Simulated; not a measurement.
The numbers below are computed, except where a source is named.
All-electron atom: Re7+ in [Xe] 4f14.

Code: a radial shooting solver on a logarithmic mesh with Libxc functionals. Model: Dirac Kohn-Sham, BLYP, spin-unpolarised, spherical densities, finite nucleus; Fermi nuclear charge, rms radius 5.3698 fm.

Energy parts (hartree):
| part | energy |
|---|---|
| total | -16705.1747 |
| kinetic | 18883.8322 |
| electron-nucleus | -41541.1120 |
| Hartree | 6282.8884 |
| exchange-correlation | -330.7833 |

Orbitals (lengths in bohr, moments of r in powers of bohr; <r^-3> diverges for s and p1/2; r(max) is where P^2 peaks):
[
 {"orbital": "1s1/2", "occ.": "2", "eigenvalue (hartree)": "-2632.601", "<r>": "0.01804", "<1/r>": "88.71", "r(max)": "0.01124", "<r^-3>": "-"},
 {"orbital": "2s1/2", "occ.": "2", "eigenvalue (hartree)": "-459.1157", "<r>": "0.07559", "<1/r>": "21.63", "r(max)": "0.06473", "<r^-3>": "-"},
 {"orbital": "2p1/2", "occ.": "2", "eigenvalue (hartree)": "-439.5842", "<r>": "0.06246", "<1/r>": "21.60", "r(max)": "0.04802", "<r^-3>": "-"},
 {"orbital": "2p3/2", "occ.": "4", "eigenvalue (hartree)": "-386.6625", "<r>": "0.07053", "<1/r>": "18.04", "r(max)": "0.05496", "<r^-3>": "17110"},
 {"orbital": "3s1/2", "occ.": "2", "eigenvalue (hartree)": "-108.9970", "<r>": "0.1969", "<1/r>": "7.942", "r(max)": "0.1822", "<r^-3>": "-"},
 {"orbital": "3p1/2", "occ.": "2", "eigenvalue (hartree)": "-100.2542", "<r>": "0.1869", "<1/r>": "7.859", "r(max)": "0.1705", "<r^-3>": "-"},
 {"orbital": "3p3/2", "occ.": "4", "eigenvalue (hartree)": "-88.76011", "<r>": "0.2019", "<1/r>": "6.937", "r(max)": "0.1847", "<r^-3>": "3892"},
 {"orbital": "3d3/2", "occ.": "4", "eigenvalue (hartree)": "-74.03595", "<r>": "0.1765", "<1/r>": "6.832", "r(max)": "0.1445", "<r^-3>": "674.6"},
 {"orbital": "3d5/2", "occ.": "6", "eigenvalue (hartree)": "-71.54003", "<r>": "0.1810", "<1/r>": "6.616", "r(max)": "0.1484", "<r^-3>": "570.9"},
 {"orbital": "4s1/2", "occ.": "2", "eigenvalue (hartree)": "-25.52773", "<r>": "0.4404", "<1/r>": "3.343", "r(max)": "0.4130", "<r^-3>": "-"},
 {"orbital": "4p1/2", "occ.": "2", "eigenvalue (hartree)": "-21.87575", "<r>": "0.4449", "<1/r>": "3.233", "r(max)": "0.4124", "<r^-3>": "-"},
 {"orbital": "4p3/2", "occ.": "4", "eigenvalue (hartree)": "-19.19236", "<r>": "0.4784", "<1/r>": "2.912", "r(max)": "0.4422", "<r^-3>": "909.5"},
 {"orbital": "4d3/2", "occ.": "4", "eigenvalue (hartree)": "-13.18658", "<r>": "0.4931", "<1/r>": "2.700", "r(max)": "0.4380", "<r^-3>": "138.8"},
 {"orbital": "4d5/2", "occ.": "6", "eigenvalue (hartree)": "-12.69050", "<r>": "0.5045", "<1/r>": "2.624", "r(max)": "0.4474", "<r^-3>": "115.0"},
 {"orbital": "5s1/2", "occ.": "2", "eigenvalue (hartree)": "-6.55412", "<r>": "1.011", "<1/r>": "1.340", "r(max)": "0.9305", "<r^-3>": "-"},
 {"orbital": "5p1/2", "occ.": "2", "eigenvalue (hartree)": "-5.40407", "<r>": "1.089", "<1/r>": "1.229", "r(max)": "0.9876", "<r^-3>": "-"},
 {"orbital": "4f5/2", "occ.": "6", "eigenvalue (hartree)": "-5.11856", "<r>": "0.5685", "<1/r>": "2.195", "r(max)": "0.4137", "<r^-3>": "21.82"},
 {"orbital": "4f7/2", "occ.": "8", "eigenvalue (hartree)": "-5.02506", "<r>": "0.5765", "<1/r>": "2.164", "r(max)": "0.4186", "<r^-3>": "20.80"},
 {"orbital": "5p3/2", "occ.": "4", "eigenvalue (hartree)": "-4.95066", "<r>": "1.168", "<1/r>": "1.127", "r(max)": "1.062", "<r^-3>": "153.8"}
]

The highest occupied level is 5p3/2 at -134.71 eV. The electron density at the nucleus is 1.547e+06 e/bohr^3.

Run time: the calculation behind this took 0.19 s of wall time on one thread (processor not recorded).
